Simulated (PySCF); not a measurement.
**`F/C=C1/C=C(Cl)C1`, C₅H₄ClF**

Cartesian coordinates in Å; atom numbers follow the order of the lines, from 1:
```xyz
11

F     2.460   -1.200   -0.300
C     1.821   -0.163    0.270
C     0.521    0.025    0.124
C    -0.438    1.017    0.596
C    -1.455    0.403   -0.035
Cl   -3.115    0.695   -0.186
C    -0.601   -0.705   -0.608
H     2.487    0.468    0.839
H    -0.343    1.890    1.209
H    -0.513   -0.722   -1.693
H    -0.819   -1.707   -0.243
```

Level of theory: GIAO B3LYP/pcSseg-1 magnetisability, rotational g tensor and spin-rotation constants, non-relativistic, gas phase (PySCF 2.14.0). Geometry: GFN2-xTB.

Q: Give the nuclear spin-rotation constants along the inertial axes (H = +C I·J) beside the isotropic shieldings.

A: Rotational constants 10.1831, 0.9296, 0.8564 GHz. A star marks the isotopologue with that one atom substituted, in its own axes.
| atom | isotope | Caa (kHz) | Cbb (kHz) | Ccc (kHz) | mean (kHz) | σ (ppm) |
| --- | --- | --- | --- | --- | --- | --- |
| F1 | 19F | 13.716 | 1.009 | 0.202 | 4.975 | 316.6 |
| Cl6 | 35Cl | 1.449 | 0.372 | 0.221 | 0.681 | 696.0 |
| H8 | 1H | -0.618 | 0.054 | -0.092 | -0.219 | 25.0 |
| H9 | 1H | -0.966 | 0.086 | -0.106 | -0.329 | 25.8 |
| H10 | 1H | -1.137 | -0.040 | -0.012 | -0.397 | 28.5 |
| H11 | 1H | -1.137 | -0.040 | -0.012 | -0.397 | 28.5 |
| C2 | 13C* | 3.265 | 0.412 | 0.222 | 1.300 | 36.0 |
| C3 | 13C* | 3.655 | 0.410 | 0.119 | 1.395 | 56.7 |
| C4 | 13C* | 4.371 | 0.351 | 0.152 | 1.625 | 44.9 |
| C5 | 13C* | 5.021 | 0.339 | 0.168 | 1.843 | 30.9 |
| C7 | 13C* | 1.654 | 0.199 | 0.160 | 0.671 | 138.2 |

For the geometry as given, no vibrational averaging.

Q: How do the rotational constants and the g tensor change when H8, H9, H10, H11 are replaced by deuterium?

A: Constants 7.9884, 0.9134, 0.8282 GHz; g -0.0725, -0.0142, -0.0070, against -0.0921, -0.0145, -0.0072 before.

Time and hardware: the PySCF run behind this (11 atoms in its input) needed 21 s (wall time) on one thread of Arm Neoverse V1, with a peak memory of 0.7 GiB. The host was shared with other jobs, which can slow a run.
